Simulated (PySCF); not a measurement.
PySCF input (M06-2X/def2-TZVPD):

```python
from pyscf import gto, scf, dft

mol = gto.M(
    atom='''
    Si   -0.01014766    0.01439914    0.63311610
    F     1.06775889   -0.71365869   -0.45945974
    F    -1.05197364    0.69126002   -0.52538753
    ''',
    basis='def2-tzvpd',
    charge=-1,
    spin=1,
    verbose=4,
)

mf = dft.UKS(mol, xc='m062x').density_fit(auxbasis='def2-universal-jkfit')
mf.grids.level = 4
mf.conv_tol = 1e-9
mf.max_cycle = 100
mf.max_memory = 1500
mf.kernel()
if not mf.converged:
    mf = mf.newton()
    mf.kernel(mf.make_rdm1())
for _ in range(2):
    mo, _, stable, _ = mf.stability(return_status=True)
    if stable:
        break
    mf.kernel(mf.make_rdm1(mo, mf.mo_occ))
mf.analyze()
```

Output:

```
PySCF version 2.14.0

[INPUT] verbose = 4
[INPUT] num. atoms = 3
[INPUT] num. electrons = 33
[INPUT] charge = -1
[INPUT] spin (= nelec alpha-beta = 2S) = 1
[INPUT] symmetry False subgroup None
[INPUT] Mole.unit = angstrom
[INPUT] Symbol           X                Y                Z      unit          X                Y                Z       unit  Magmom
[INPUT]  1 Si    -0.010147660000   0.014399140000   0.633116100000 AA   -0.019176298205   0.027210431029   1.196416034053 Bohr   0.0
[INPUT]  2 F      1.067758890000  -0.713658690000  -0.459459740000 AA    2.017771869170  -1.348619470516  -0.868253073864 Bohr   0.0
[INPUT]  3 F     -1.051973640000   0.691260020000  -0.525387530000 AA   -1.987942069862   1.306292118661  -0.992838540962 Bohr   0.0

nuclear repulsion = 95.3510218575661
number of shells = 43
number of NR pGTOs = 179
number of NR cGTOs = 123
basis = def2-tzvpd
ecp = {}

******** <class 'pyscf.df.df_jk.DFUKS'> ********
method = DFUKS
initial guess = minao
damping factor = 0
level_shift factor = 0
DIIS = <class 'pyscf.scf.diis.CDIIS'>
diis_start_cycle = 1
diis_space = 8
diis_damp = 0
SCF conv_tol = 1e-09
SCF conv_tol_grad = None
SCF max_cycles = 100
direct_scf = False
number electrons alpha = 17  beta = 16
XC library pyscf.dft.libxc version 7.1.2
    S. Lehtola, C. Steigemann, M. J. T. Oliveira, and M. A. L. Marques,  SoftwareX 7, 1–5 (2018)
XC functionals = m062x
    Y. Zhao and D. G. Truhlar,  Theor. Chem. Acc. 120, 215 (2008)
    Y. Zhao and D. G. Truhlar,  Theor. Chem. Acc. 120, 215 (2008)
radial grids:
    Treutler-Ahlrichs [JCP 102, 346 (1995); DOI:10.1063/1.469408] (M4) radial grids

becke partition: Becke, JCP 88, 2547 (1988); DOI:10.1063/1.454033
pruning grids: <function nwchem_prune>
grids dens level: 4
symmetrized grids: False
atomic radii adjust function: <function treutler_atomic_radii_adjust>
small_rho_cutoff = 0
Set gradient conv threshold to 3.16228e-05
tot grids = 86592
******** <class 'pyscf.df.df.DF'> ********
auxbasis = def2-universal-jkfit
init E= -489.133086061338
  alpha nocc = 17  HOMO = -0.0788790290672878  LUMO = -0.00463103649909162
  beta  nocc = 16  HOMO = -0.308327266264371  LUMO = -0.0788790290672807

WARN: HOMO -0.0788790290672878 >= LUMO -0.0788790290672807

cycle= 1 E= -489.206929098779  delta_E= -0.0738  |g|=  0.5  |ddm|= 0.964
[...]
  beta  nocc = 16  HOMO = -0.0972311017851482  LUMO = 0.15539567783966
  HOMO = 0.0327973855526  LUMO = 0.15539567784  gap/eV = 3.33607
Extra cycle  E= -489.299275886292  delta_E= -4.12e-11  |g|= 1.07e-05  |ddm|= 3.23e-05
converged SCF energy = -489.299275886292  <S^2> = 0.75659497  2S+1 = 2.0065841
uhf_internal: lowest eigs of H = [0.12636434 0.13195225 0.16040182]
<class 'pyscf.df.df_jk.DFUKS'> wavefunction is stable in the internal stability analysis
**** SCF Summaries ****
Total Energy =                        -489.299275886291525
Nuclear Repulsion Energy =              95.351021857566110
One-electron Energy =                 -878.105634350520745
Two-electron Energy =                  293.455336606663082
Two-electron Coulomb Energy =          335.456481309429080
DFT Exchange-Correlation Energy =      -42.001144702766027
HOMO-LUMO gap [eV] =                     3.336069456817188
**** MO energy ****
                             alpha | beta                alpha | beta
MO #1   energy= -66.8230143535201  | -66.8188112668061  occ= 1 | 1
MO #2   energy= -25.0061014257257  | -25.0044377500958  occ= 1 | 1
MO #3   energy= -25.0060875832493  | -25.0044233041235  occ= 1 | 1
MO #4   energy= -5.3521628426643   | -5.35052334457737  occ= 1 | 1
MO #5   energy= -3.66491082848759  | -3.66037986826387  occ= 1 | 1
MO #6   energy= -3.66169489276013  | -3.65877334197609  occ= 1 | 1
MO #7   energy= -3.65978078549447  | -3.65282387244156  occ= 1 | 1
MO #8   energy= -1.09758516108596  | -1.0933297281362   occ= 1 | 1
MO #9   energy= -1.08079408986695  | -1.07678926848262  occ= 1 | 1
MO #10  energy= -0.414238608229581 | -0.403665875386643 occ= 1 | 1
MO #11  energy= -0.343741287350116 | -0.341095782873407 occ= 1 | 1
MO #12  energy= -0.321309234502637 | -0.318064365573533 occ= 1 | 1
MO #13  energy= -0.320360601273507 | -0.305247288904821 occ= 1 | 1
MO #14  energy= -0.298382784760205 | -0.284177830738514 occ= 1 | 1
MO #15  energy= -0.276135172326081 | -0.275207829646567 occ= 1 | 1
MO #16  energy= -0.127111129007091 | -0.0972311017851482 occ= 1 | 1
MO #17  energy= 0.0327973855525556 | 0.15539567783966   occ= 1 | 0
MO #18  energy= 0.174756236616119  | 0.174147606197605  occ= 0 | 0
MO #19  energy= 0.192270619871309  | 0.186101615976275  occ= 0 | 0
MO #20  energy= 0.215906047949278  | 0.204478387519169  occ= 0 | 0
MO #21  energy= 0.232546751047826  | 0.219604412904574  occ= 0 | 0
MO #22  energy= 0.251913223996721  | 0.226481609293562  occ= 0 | 0
MO #23  energy= 0.267934590229937  | 0.243362476947817  occ= 0 | 0
MO #24  energy= 0.282355551095001  | 0.250623199938252  occ= 0 | 0
MO #25  energy= 0.294506476938244  | 0.266594386758343  occ= 0 | 0
MO #26  energy= 0.296797975341152  | 0.275723899313408  occ= 0 | 0
MO #27  energy= 0.305024757829771  | 0.302184405140713  occ= 0 | 0
MO #28  energy= 0.325503559116747  | 0.30721639190318   occ= 0 | 0
MO #29  energy= 0.333971169592448  | 0.307464860675009  occ= 0 | 0
MO #30  energy= 0.345167511331178  | 0.326498979116691  occ= 0 | 0
MO #31  energy= 0.361873096122045  | 0.35588848120374   occ= 0 | 0
MO #32  energy= 0.459992155523199  | 0.452372489486913  occ= 0 | 0
MO #33  energy= 0.478266894961811  | 0.453213347740333  occ= 0 | 0
MO #34  energy= 0.509406932682461  | 0.48410429675958   occ= 0 | 0
MO #35  energy= 0.525285169596818  | 0.520012458867678  occ= 0 | 0
MO #36  energy= 0.526052624527628  | 0.521612356347509  occ= 0 | 0
MO #37  energy= 0.574764629070358  | 0.585152271621914  occ= 0 | 0
MO #38  energy= 0.588623013763232  | 0.586183356121009  occ= 0 | 0
MO #39  energy= 0.597042107042367  | 0.596258271201494  occ= 0 | 0
MO #40  energy= 0.630905593820613  | 0.637895602764588  occ= 0 | 0
MO #41  energy= 0.680700783046409  | 0.679827269161664  occ= 0 | 0
MO #42  energy= 0.68257994380365   | 0.6812069678796    occ= 0 | 0
MO #43  energy= 0.727576953979377  | 0.730437346998873  occ= 0 | 0
MO #44  energy= 0.743690010058612  | 0.739863262126812  occ= 0 | 0
MO #45  energy= 0.801653230764963  | 0.801080549054638  occ= 0 | 0
MO #46  energy= 0.835585752548984  | 0.832784915328595  occ= 0 | 0
MO #47  energy= 0.842752840888974  | 0.835530196536147  occ= 0 | 0
MO #48  energy= 0.848561560793863  | 0.84435560456697   occ= 0 | 0
MO #49  energy= 0.85070274206209   | 0.84812470764625   occ= 0 | 0
MO #50  energy= 0.86567369386129   | 0.865561939074189  occ= 0 | 0
MO #51  energy= 0.879846429975745  | 0.868784698924335  occ= 0 | 0
MO #52  energy= 0.938629588327565  | 0.920165174378928  occ= 0 | 0
MO #53  energy= 1.04038121540341   | 1.0396703867851    occ= 0 | 0
MO #54  energy= 1.07611746690731   | 1.07758506542465   occ= 0 | 0
MO #55  energy= 1.08324381559502   | 1.08210544197437   occ= 0 | 0
MO #56  energy= 1.21132371234541   | 1.21052176118786   occ= 0 | 0
MO #57  energy= 1.25926007019247   | 1.26479142788687   occ= 0 | 0
MO #58  energy= 1.26412373009589   | 1.28847785958185   occ= 0 | 0
MO #59  energy= 1.28004324552284   | 1.29694350712536   occ= 0 | 0
MO #60  energy= 1.29208534341501   | 1.30307891013649   occ= 0 | 0
MO #61  energy= 1.29959633107641   | 1.31427053652606   occ= 0 | 0
MO #62  energy= 1.30551057574467   | 1.31917457378512   occ= 0 | 0
MO #63  energy= 1.32979492359166   | 1.33071829477173   occ= 0 | 0
MO #64  energy= 1.36807552692828   | 1.37683044273097   occ= 0 | 0
MO #65  energy= 1.37948483546765   | 1.4048512786483    occ= 0 | 0
MO #66  energy= 1.39399699236055   | 1.40637770906788   occ= 0 | 0
MO #67  energy= 1.40826951508825   | 1.4211899232843    occ= 0 | 0
MO #68  energy= 1.49271853346601   | 1.48989185411498   occ= 0 | 0
MO #69  energy= 1.60039194630029   | 1.61353526604261   occ= 0 | 0
MO #70  energy= 1.61946686238371   | 1.62349519828468   occ= 0 | 0
MO #71  energy= 1.68338160107247   | 1.73351002410699   occ= 0 | 0
MO #72  energy= 1.73047378982789   | 1.73791957016796   occ= 0 | 0
MO #73  energy= 1.77000952167367   | 1.77251480654871   occ= 0 | 0
MO #74  energy= 1.79528987163724   | 1.80878553712697   occ= 0 | 0
MO #75  energy= 1.99046490095492   | 2.0076105776343    occ= 0 | 0
MO #76  energy= 2.51422942348758   | 2.51633703469868   occ= 0 | 0
MO #77  energy= 2.52047839321001   | 2.5213639016321    occ= 0 | 0
MO #78  energy= 2.53591112170646   | 2.53546292899948   occ= 0 | 0
MO #79  energy= 2.54627901732671   | 2.54700663173548   occ= 0 | 0
MO #80  energy= 2.64679783646774   | 2.65663594706502   occ= 0 | 0
MO #81  energy= 2.65487257674957   | 2.65751216358572   occ= 0 | 0
MO #82  energy= 2.69582419739921   | 2.70615773357145   occ= 0 | 0
MO #83  energy= 2.82609903093448   | 2.8309140778797    occ= 0 | 0
MO #84  energy= 2.87323754849682   | 2.8732876892855    occ= 0 | 0
MO #85  energy= 3.01734786749963   | 3.01828459985597   occ= 0 | 0
MO #86  energy= 3.59699638456559   | 3.60143974376455   occ= 0 | 0
MO #87  energy= 3.64353794533756   | 3.64997875627429   occ= 0 | 0
MO #88  energy= 3.66759684064107   | 3.66905460027844   occ= 0 | 0
MO #89  energy= 3.70142273833679   | 3.7019886643319    occ= 0 | 0
MO #90  energy= 4.00934747848874   | 4.01241528055676   occ= 0 | 0
MO #91  energy= 4.09092921528202   | 4.0931210487014    occ= 0 | 0
MO #92  energy= 4.29218029670491   | 4.29618469545361   occ= 0 | 0
MO #93  energy= 4.50600486556649   | 4.51245314054644   occ= 0 | 0
MO #94  energy= 6.37847277860813   | 6.44163953450668   occ= 0 | 0
MO #95  energy= 6.52632704336353   | 6.53912005524512   occ= 0 | 0
MO #96  energy= 6.59414984360772   | 6.61126190821516   occ= 0 | 0
MO #97  energy= 7.12656995235477   | 7.12653288083536   occ= 0 | 0
MO #98  energy= 7.14414921893081   | 7.14488380373458   occ= 0 | 0
MO #99  energy= 7.14630165396603   | 7.14671284466645   occ= 0 | 0
MO #100 energy= 7.14650636363812   | 7.14757419034531   occ= 0 | 0
MO #101 energy= 7.14690078911183   | 7.1478480845749    occ= 0 | 0
MO #102 energy= 7.15256153375594   | 7.15300996494958   occ= 0 | 0
MO #103 energy= 7.15388163675113   | 7.15461810623802   occ= 0 | 0
MO #104 energy= 7.17660015685631   | 7.17690170845401   occ= 0 | 0
```
